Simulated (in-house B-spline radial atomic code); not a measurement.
## Rf⁶⁺: [Rn] 5f12

Level of theory: Dirac-Kohn-Sham PBEsol, spherical fractional occupations, Fermi nucleus of rms radius 5.95324 fm; calculated with an all-electron radial atomic-structure program (B-spline basis).

Screening seen three ways: the hydrogenic charge with the same mean radius, Z_r = [3n² - l(l+1)]/(2<r>), the one with the same energy, Z_e = n√(-2ε), and Slater's rules. Values are occupation-weighted means over j. An effective charge above Z reflects the relativistic contraction of the inner shells.

| shell | electrons | ε (eV) | <r> (bohr) | Z_r | Z_e | Slater |
| --- | --- | --- | --- | --- | --- | --- |
| 1s | 2 | -157150 | 0.01125 | 133.33 | 107.47 | 103.70 |
| 2s | 2 | -30898 | 0.04626 | 129.69 | 95.31 | 99.85 |
| 2p | 6 | -25199 | 0.04463 | 112.02 | 86.07 | 99.85 |
| 3s | 2 | -8154.1 | 0.1214 | 111.17 | 73.44 | 92.75 |
| 3p | 6 | -6584.7 | 0.1273 | 98.19 | 66.00 | 92.75 |
| 3d | 10 | -5148.3 | 0.1187 | 88.46 | 58.36 | 82.85 |
| 4s | 2 | -2280.7 | 0.2613 | 91.85 | 51.79 | 76.25 |
| 4p | 6 | -1761.6 | 0.2843 | 80.89 | 45.52 | 76.25 |
| 4d | 10 | -1234.1 | 0.2971 | 70.68 | 38.09 | 64.85 |
| 4f | 14 | -764.85 | 0.2856 | 63.02 | 29.99 | 53.45 |
| 5s | 2 | -601.92 | 0.5254 | 71.37 | 33.26 | 46.35 |
| 5p | 6 | -430.02 | 0.5932 | 61.53 | 28.11 | 46.35 |
| 5d | 10 | -248.87 | 0.6854 | 50.34 | 21.38 | 32.85 |
| 6s | 2 | -151.94 | 1.111 | 48.61 | 20.05 | 16.05 |
| 6p | 6 | -107.31 | 1.337 | 39.63 | 16.85 | 16.05 |
| 5f | 12 | -95.008 | 0.8877 | 35.48 | 13.21 | 22.15 |

The least bound orbital is 5f7/2 at -93.6 eV, while the most diffuse is 6p3/2 (<r> = 1.406 bohr against 0.8966 bohr): energy order and size order differ.

Spin-orbit splittings of the orbital energies (j = l + 1/2 above j = l - 1/2 when positive): 2p 7188 eV, 3p 1708 eV, 3d 317.4 eV, 4p 471.9 eV, 4d 81.68 eV, 4f 23.22 eV, 5p 127.2 eV, 5d 18.74 eV, 6p 24.08 eV, 5f 3.287 eV.

For the 1s electron the small component carries 17.1 % of the norm, the zero-frequency Breit interaction raises the level by 794.2 eV, self-energy by 590.3 eV, and vacuum polarisation lowers it by 179.8 eV.

Timing: the calculation behind this took 2.1 s of wall time on one thread (processor not recorded).
